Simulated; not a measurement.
Reactions of CH5ClINSi (`NC[SiH](Cl)I`).

Isolated molecules relaxed with PBE0-D4/def2-TZVP; ΔE leaves out vibrations. CCSD(T)/CBS adds triple-zeta CCSD(T) − MP2 to the extrapolated MP2 energy (def2 sets, frozen cores). This one scheme is used for every species. DFT in def2-TZVPP. B3LYP here is the variant with VWN-RPA as its local correlation; programs differ in this. def2 core potentials past Kr. For Ge, I outer-core shells are correlated without core-valence functions, which leaves a few kJ/mol of doubt a bond. Scalar relativity is left out up to krypton. One conformer a species, not always the lowest.

```json
{"reaction": "`NC[SiH](Cl)I` + ethanol → `CCOCN` + `Cl[SiH2]I`", "B3LYP-D4 (kcal/mol)": "8.4", "B2PLYP (kcal/mol)": "7.5", "PBE-D4 (kcal/mol)": "8.9", "HF/CBS(def2) (kcal/mol)": "4.7", "CCSD(T)/CBS(def2) (kcal/mol)": "9.4"}
{"reaction": "`NC[SiH](Cl)I` + `[CH3][GeH2][Cl]` → `Cl[SiH](Cl)I` + `[CH3][GeH2][CH2]N`", "B3LYP-D4 (kcal/mol)": "2.9", "B2PLYP (kcal/mol)": "2.3", "PBE-D4 (kcal/mol)": "2.1", "HF/CBS(def2) (kcal/mol)": "5.4", "CCSD(T)/CBS(def2) (kcal/mol)": "1.3"}
{"reaction": "`NC[SiH](Cl)I` + `C[O][Al]([OH])[OH]` → `CO[SiH](Cl)I` + `N[CH2][Al]([OH])[OH]`", "B3LYP-D4 (kcal/mol)": "10.4", "B2PLYP (kcal/mol)": "10.4", "PBE-D4 (kcal/mol)": "9.7", "HF/CBS(def2) (kcal/mol)": "11.2", "CCSD(T)/CBS(def2) (kcal/mol)": "10.3"}
{"reaction": "`NC[SiH](Cl)I` + `BC` → `BCCN` + `Cl[SiH2]I`", "B3LYP-D4 (kcal/mol)": "10.4", "B2PLYP (kcal/mol)": "9.3", "PBE-D4 (kcal/mol)": "10.3", "HF/CBS(def2) (kcal/mol)": "7.2", "CCSD(T)/CBS(def2) (kcal/mol)": "9.7"}
{"reaction": "`NC[SiH](Cl)I` + `CC(C)CCl` → `ClC[SiH](Cl)I` + `CC(C)CN`", "B3LYP-D4 (kcal/mol)": "0.8", "B2PLYP (kcal/mol)": "0.8", "PBE-D4 (kcal/mol)": "0.7", "HF/CBS(def2) (kcal/mol)": "1.4", "CCSD(T)/CBS(def2) (kcal/mol)": "0.5"}
```

Largest T1 diagnostic: 0.012, for `C[O][Al]([OH])[OH]`.

Wall-clock times of runs on species here (5 to 16 atoms): PBE-D4/def2-TZVPP single point (15 runs), 1.3 to 4.7 s each; PBE0-D4/def2-TZVPP single point (15 runs), 1.3 to 8.5 s each; B3LYP-D4/def2-TZVPP single point (15 runs), 2.1 to 10 s each; PBE0-D4/def2-TZVP relaxation (15 runs), 9.5 to 96 s each; PBE0-D4/def2-TZVP vibrational analysis (12 runs), 22 s to 5 min each; CCSD(T)/def2-TZVPP single point (15 runs), 7 s to 16 min each. They ran on 2 to 4 threads of various Arm Neoverse and Intel Xeon processors (where recorded). Some hosts were shared, and the program was a development build.
